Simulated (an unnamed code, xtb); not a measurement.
## C2H7GaSi: which of two isomers lies lower

We compare a, `C[SiH2][CH2][Ga]`, a singlet, with b, `C[SiH](C)[Ga]`, a singlet. Both are isolated molecules in the gas phase, relaxed with PBE0-D3(BJ)/def2-SVP; the shapes shown needn't be the lowest conformers.

a (Å):

```xyz
11

C    -0.2584    2.1463    0.6338
C     0.1946   -0.7888   -0.2074
Ga   -1.1057   -0.8211   -1.7841
Si    1.0217    0.8510    0.1473
H    -0.8166    1.8271    1.5282
H     0.2178    3.1125    0.8605
H     2.0564    0.7647    1.2318
H    -0.3537   -1.1268    0.6936
H     0.9649   -1.5550   -0.4241
H    -0.9863    2.3132   -0.1769
H     1.7393    1.3223   -1.0860
```

b (Å):

```xyz
11

C     0.3475    2.2511    0.5914
C     0.2362   -0.3850   -1.0036
Ga    1.3961   -0.7840    2.5546
Si   -0.0079    0.3860    0.7188
H     0.1417    2.7673    1.5422
H    -0.2788    2.7175   -0.1865
H     1.4016    2.4366    0.3298
H    -1.4763    0.2469    1.0513
H    -0.0362   -1.4521   -1.0108
H     1.2858   -0.3041   -1.3288
H    -0.3884    0.1262   -1.7543
```

**Question.** Estimate which is lower in electronic energy at CCSD(T)/def2-SVP + ΔMP2/def2-TZVPP, and by roughly how much.

**Answer.** The CCSD(T)/def2-SVP + ΔMP2/def2-TZVPP calculation puts structure a lower, by 23.1 kJ/mol.

The same difference at several levels:

```csv
level,geometry,E(b) − E(a) (kJ/mol),departure from the last row (kJ/mol),"job, with rough time for the two"
PBE0-D3(BJ)/def2-SVP,PBE0-D3(BJ)/def2-SVP,+10.1,−12.9,"optimisation, 66 s"
HF/def2-SVP,PBE0-D3(BJ)/def2-SVP,+17.6,−5.5,part of the CCSD(T) run
MP2/def2-SVP,PBE0-D3(BJ)/def2-SVP,+26.4,+3.4,part of the CCSD(T) run
CCSD(T)/def2-SVP,PBE0-D3(BJ)/def2-SVP,+18.4,−4.7,single point
CCSD(T)/def2-SVP + ΔMP2/def2-TZVPP,PBE0-D3(BJ)/def2-SVP,+23.1,,"single point, 41 s"
```

As drawn, b has 1 Ga–Si, 1 C–H in place of 1 C–Ga, 1 Si–H.

The levels shown agree on the order. The largest departure from CCSD(T)/def2-SVP + ΔMP2/def2-TZVPP is that of PBE0-D3(BJ)/def2-SVP, 12.9 kJ/mol. Levels run at GFN2-xTB geometries aren't shown. The last row adds to CCSD(T) the change of the MP2 difference between the two basis sets, here +4.7 kJ/mol.

With harmonic frequencies from PBE0-D3(BJ)/def2-SVP (ideal gas, rigid rotor, one conformer each, 298.15 K, 1 atm): on the last row, ΔE + ΔZPE = +30.8 kJ/mol. A mode under 50 cm⁻¹ makes harmonic enthalpies and free energies unreliable, so none is given.

The correlated steps freeze 16 core orbitals; the filled d shell of Ga is correlated, in a basis made for valence electrons. Programs: unnamed code; the last row on 2 threads of Arm Neoverse V1 on a shared host.

Cost: 14 timed runs behind this (inputs of 11 atoms), on 2 threads of Arm Neoverse V1. The machines were shared with other jobs. The unnamed code was a development build.
